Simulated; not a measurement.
Start from `CN1BC1F` and change one atom or group to get `CN1BC1`.

PBE0-D4/def2-TZVP geometries, multiplicity 1.

```
                                                                                  property  `CN1BC1F`
                                                       HOMO energy (B3LYP/def2-TZVPP) / eV      -7.58
                                            zero-point energy (PBE0-D4/def2-TZVP) / kJ/mol      197.9
                                                      HOMO–LUMO gap (PBE0/def2-TZVPP) / eV       7.68
ideal-gas entropy at 298 K and 1 bar (rigid rotor, harmonic PBE0-D4/def2-TZVP) / J/(mol·K)        308
                                                         HOMO energy (PBE/def2-TZVPP) / eV      -6.35
                                            size of the dipole moment (PBE/def2-TZVPP) / D       2.61
```

**Question.** Give the same properties after the change, and the shifts. (An estimate is asked.)

**Answer.** The calculation gave: 
```json
{"property": "HOMO energy (B3LYP/def2-TZVPP) / eV", "`CN1BC1`": "-7.00", "shift": "0.58"}
{"property": "zero-point energy (PBE0-D4/def2-TZVP) / kJ/mol", "`CN1BC1`": "216.7", "shift": "18.8"}
{"property": "HOMO–LUMO gap (PBE0/def2-TZVPP) / eV", "`CN1BC1`": "7.50", "shift": "-0.18"}
{"property": "ideal-gas entropy at 298 K and 1 bar (rigid rotor, harmonic PBE0-D4/def2-TZVP) / J/(mol·K)", "`CN1BC1`": "288", "shift": "-20"}
{"property": "HOMO energy (PBE/def2-TZVPP) / eV", "`CN1BC1`": "-5.98", "shift": "0.37"}
{"property": "size of the dipole moment (PBE/def2-TZVPP) / D", "`CN1BC1`": "1.55", "shift": "-1.06"}
```

With PBE0 the HOMO rises by 0.59 eV and the LUMO rises by 0.42 eV, so the gap narrows by about 0.17 eV. PBE moves the HOMO by 0.37 eV and ωB97M-V by 0.61 eV. Dipoles are sizes alone; their direction can turn.

B3LYP here is the variant with VWN-RPA as its local correlation; programs differ in this.

Positive LUMOs are unbound, so they and the gaps depend on the basis.

Wall-clock times of runs on species here (10 atoms): PBE0-D4/def2-TZVPP single point (2 runs), 2.2 to 9.6 s each; B97M-V/def2-TZVPP single point (2 runs), 8 to 24 s each; wB97M-V/def2-TZVPP single point (2 runs), 11 to 32 s each; PBE0-D4/def2-TZVP relaxation (2 runs), 12 to 82 s each; PBE0-D4/def2-TZVP vibrational analysis (2 runs), 1.7 to 9.2 min each. They ran on 2 threads of AMD EPYC or Arm Neoverse V2. The hosts were shared, and the program was a development build.
